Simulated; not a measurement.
One start relaxed at several levels (unnamed code in def2-TZVP; the program runs unrestricted): TiN, multiplicity 2.

```xyz
2

Ti     0.0046     0.0285    -1.1301
N     -0.0046    -0.0285     1.1301
```
Charge 0, spin multiplicity 2.

Bonds are judged by distance (1.2 times the sum of covalent radii, 1.32 for bridging hydrogen, 1.5 where pieces are held stiffly; atoms across a flat four-ring of two O, N, S or halogen bridges, and doubly bridged s-block atoms, are not joined).

The multiplicity alone is fixed; the levels may sit in different spatial states.

| level | first stationary point | lowering from it (kcal/mol) | final structure | point group | N–Ti bonds (Å) | lowest mode (cm⁻¹) | rough cost (core-s, shared machine) |
|---|---|---|---|---|---|---|---|
| PBE | minimum | 0.0 | same bonds | C∞v | 1.576 | 1091 | 30 |
| r2SCAN | minimum | 0.0 | same bonds | C∞v | 1.569 | 1108 | 60 |
| B3LYP (VWN5) | minimum | 0.0 | same bonds | C∞v | 1.557 | 1147 | 40 |
| PBE0 | minimum | 0.0 | same bonds | C∞v | 1.543 | 1180 | 40 |

No other multiplicity that converged ends lower.
PBE, PBE0: At the end point <S²> = 0.76.
r2SCAN: At the end point <S²> = 0.77.
B3LYP (VWN5): At the end point <S²> = 0.75.
